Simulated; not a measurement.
Reaction (substitution at a C–Cl bond): `CO[SiH2]CCl` + H–F → `CO[SiH2]CF` + HCl

Gas-phase electronic energies from the program, PBE0-D4/def2-TZVP geometries. CCSD(T)/CBS adds triple-zeta CCSD(T) − MP2 to the extrapolated MP2 energy (def2 sets, frozen cores). This one scheme is used for every species. Functionals use def2-TZVPP. Each species was taken in one conformer, which may not be the lowest.

CCSD(T)/CBS gives +46.7 kJ/mol.

Question: Another level gave +40.3 kJ/mol. Which?
A. r2SCAN/def2-TZVPP
B. CCSD(T)/def2-TZVPP
C. MP2/def2-TZVPP
D. HF/def2-TZVPP

Answer: B. CCSD(T)/def2-TZVPP 40.3, r2SCAN 33.4, HF/def2-TZVPP 23.9, MP2/def2-TZVPP 51.2 kJ/mol.

Largest T1 diagnostic among the species: 0.011.

The D4 term adds +7.7 kJ/mol with B3LYP and +4.2 kJ/mol with PBE0; it sums over pairs of atoms, weighted by their polarisabilities, and B3LYP, whose exchange is more repulsive, gets the larger term. In def2-TZVPP, CCSD(T) changes the Hartree–Fock value by +16.4 kJ/mol (the triples alone add +2.8 kJ/mol) and MP2 changes it by +27.3 kJ/mol. From PBE to PBE0 (25 % exact exchange), in def2-TZVPP and without D4, ΔE moves by +3.7 kJ/mol.

CCSD(T)/CBS has its own doubt, a few kJ/mol and more with outer-core shells, so smaller differences from it don't rank the levels.

B3LYP here is the variant with VWN-RPA as its local correlation; programs differ in this.

Wall-clock times of runs on species here (2 to 12 atoms): PBE0-D4/def2-TZVPP single point (4 runs), 0.15 to 3.3 s each; PBE0-D4/def2-TZVP vibrational analysis (3 runs), 1.2 s to 2.7 min each; PBE0-D4/def2-TZVP relaxation (4 runs), 0.65 to 41 s each; CCSD(T)/def2-TZVPP single point (4 runs), 0.25 s to 3.3 min each. They ran on 2 to 4 threads of Arm Neoverse V2 (where recorded). Some hosts were shared, and the program was a development build.
